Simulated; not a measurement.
Input file:

```yaml
crystal:
  periodic: [false, false, false]
  atoms:
    - { symbol: H, position_ang: [0.5512, 0.9493, 0.3798] }
    - { symbol: Si, position_ang: [0.9908, -0.8701, 0.2592] }
    - { symbol: Si, position_ang: [-0.9178, -1.8457, -0.5463] }
    - { symbol: C, position_ang: [0.0936, 2.2635, 0.3409] }
    - { symbol: F, position_ang: [-0.4736, 2.405, -0.8887] }
    - { symbol: H, position_ang: [1.4072, -1.1476, 1.6387] }
    - { symbol: H, position_ang: [2.2209, -0.9151, -0.5337] }
    - { symbol: H, position_ang: [-1.1892, -1.3828, -1.9087] }
    - { symbol: H, position_ang: [-0.8996, -3.314, -0.5889] }
    - { symbol: H, position_ang: [-2.0531, -1.4692, 0.3045] }
    - { symbol: H, position_ang: [0.9354, 2.9418, 0.4367] }
    - { symbol: H, position_ang: [-0.6656, 2.3848, 1.1066] }
magnetization:
  spin_polarized: true
  initial_magnetization: 1
basis:
  gaussian: { orbitals: def2-SVP }
hamiltonian:
  xc: pbe0
  dispersion: d4
relax:
  f_tol: 0.15
  max_steps: 25
  restrain:
    - { distance: [0, 3], at: 1.07, k: 30.0 }
    - { distance: [1, 0], at: 2.72, k: 30.0 }
```

Run as:

```bash
$ dft run input.yaml --threads 4 --pin off --max-ram 5120MiB --backend cpu --events-out ev --progress --plain --runs-dir out
```

Hardware: 4 threads of Arm Neoverse N1, on a shared host.

Roughly how long does this run take, and how much memory?

55 s, with a peak of 0.3 GiB, for 15 ionic steps.
